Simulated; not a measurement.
`C[SiH]([SiH3])CF` + `C[O][GeH]([OH])[Cl]` → `C[O][GeH]([Cl])[O][SiH3]` + `C[SiH2]CF`  (cleavage of the Si–Si bond)

Computed with an electronic-structure code on PBE0-D4/def2-TZVP structures; ΔE is electronic, products minus reactants. CBS: MP2 limit from def2 TZ/QZ plus the TZ coupled-cluster correction, frozen cores. DFT in def2-TZVPP. B3LYP here is the variant with VWN-RPA as its local correlation; programs differ in this. For Ge outer-core shells are correlated without core-valence functions, which leaves a few kJ/mol of doubt a bond. Scalar relativity is left out up to krypton. One conformer a species, not always the lowest.

`C[SiH]([SiH3])CF`:

Z-matrix (Å, degrees):
```
C
Si 1 1.873
H 1 1.092 2 111.2
H 1 1.093 2 110.8 3 -120.3
H 1 1.092 2 110.2 3 119.9
Si 2 2.342 1 111.7 3 -57.2
C 2 1.901 1 110.0 3 -178.7
H 2 1.494 1 110.6 3 64.7
H 6 1.488 2 110.9 1 -55.3
H 6 1.489 2 110.5 1 -175.8
H 6 1.490 2 110.2 1 64.5
F 7 1.395 2 110.0 1 63.6
H 7 1.096 2 111.4 1 -55.8
H 7 1.095 2 111.7 1 -176.4
```

`C[O][GeH]([OH])[Cl]`:

Cartesian coordinates in Å:
```
C -0.597 1.383 -0.701
O -0.647 0.392 0.304
Ge 0.675 -0.745 0.524
O 0.106 -1.947 1.662
Cl 1.069 -1.640 -1.395
H 0.216 2.098 -0.529
H -1.543 1.926 -0.674
H -0.474 0.945 -1.697
H 1.964 -0.132 1.063
H -0.769 -2.279 1.442
```

`C[O][GeH]([Cl])[O][SiH3]`:

```xyz
13

C     0.980   -1.742    0.360
O     0.993   -0.788    1.404
Ge    0.675    0.902    1.070
Cl    2.082    1.590   -0.399
O    -0.922    1.100    0.383
Si   -1.699    0.874   -1.045
H     1.689   -1.485   -0.434
H     1.273   -2.701    0.789
H    -0.019   -1.849   -0.077
H     0.784    1.683    2.369
H    -0.764    1.023   -2.190
H    -2.291   -0.490   -1.083
H    -2.781    1.883   -1.145
```

`C[SiH2]CF`:

Cartesian coordinates in Å:
```
C 1.344 -0.661 -0.507
Si -0.467 -0.217 -0.561
C -0.955 0.775 0.979
F -0.161 1.917 1.086
H 1.645 -1.193 -1.413
H 1.566 -1.300 0.351
H 1.952 0.243 -0.425
H -0.776 0.593 -1.770
H -1.326 -1.435 -0.574
H -0.819 0.185 1.893
H -2.002 1.092 0.942
```

| level | ΔE (kcal/mol) | difference from CCSD(T)/CBS |
| --- | --- | --- |
| PBE-D4 | -17.6 | 6.8 |
| r2SCAN-D4 | -22.2 | 2.2 |
| PBE0-D4 | -19.8 | 4.6 |
| B3LYP-D4 | -24.2 | 0.2 |
| ωB97X-V | -23.7 | 0.7 |
| ωB97M-V | -24.7 | -0.3 |
| B2PLYP | -25.0 | -0.6 |
| PBE | -17.3 | 7.1 |
| r2SCAN | -22.1 | 2.3 |
| PBE0 | -19.5 | 4.9 |
| B3LYP | -23.7 | 0.7 |
| HF/def2-TZVPP | -30.4 | -6.0 |
| MP2/def2-TZVPP | -25.9 | -1.5 |
| SCS-MP2/def2-TZVPP | -27.1 | -2.7 |
| CCSD/def2-TZVPP | -25.2 | -0.8 |
| CCSD(T)/def2-TZVPP | -24.4 | 0.0 |
| HF/def2-QZVPP | -31.1 | -6.7 |
| MP2/def2-QZVPP | -26.2 | -1.8 |
| SCS-MP2/def2-QZVPP | -27.3 | -2.9 |
| HF/CBS(def2) | -31.2 | -6.8 |
| MP2/CBS(def2) | -26.0 | -1.6 |
| CCSD/CBS(def2) | -25.2 | -0.8 |
| CCSD(T)/CBS | -24.4 | 0 |

Largest T1 diagnostic among the species: 0.012.

From PBE to PBE0 (25 % exact exchange), in def2-TZVPP and without D4, ΔE moves by −2.2 kcal/mol. In def2-TZVPP, CCSD(T) changes the Hartree–Fock value by +6.1 kcal/mol (the triples alone add +0.8 kcal/mol) and MP2 changes it by +4.5 kcal/mol.

CCSD(T)/CBS has its own doubt, a few kJ/mol and more with outer-core shells, so smaller differences from it don't rank the levels.

Wall-clock times of runs on species here (10 to 14 atoms): PBE-D4/def2-TZVPP single point (4 runs), 1.2 to 5 s each on 2 to 4 threads, plus one NVIDIA H100 GPU for one of the runs; r2SCAN-D4/def2-TZVPP single point (4 runs), 1.8 to 7 s each on 2 to 4 threads, plus one NVIDIA H100 GPU for one of the runs; wB97X-V/def2-TZVPP single point (4 runs), 3.5 to 12 s each on 2 to 4 threads, plus one NVIDIA H100 GPU for one of the runs; wB97M-V/def2-TZVPP single point (4 runs), 5 to 18 s each on 2 to 4 threads, plus one NVIDIA H100 GPU for one of the runs; PBE0-D4/def2-TZVP relaxation (4 runs), 17 to 73 s each on 2 to 4 threads, plus one NVIDIA H100 GPU for one of the runs; CCSD(T)/def2-TZVPP single point (4 runs), 19 s to 8.8 min each on 2 to 4 threads, plus one NVIDIA H100 GPU for one of the runs. They ran on various AMD EPYC, Arm Neoverse and Intel Xeon processors. The hosts and some GPUs were shared, so the times are rough. The program was a development build.
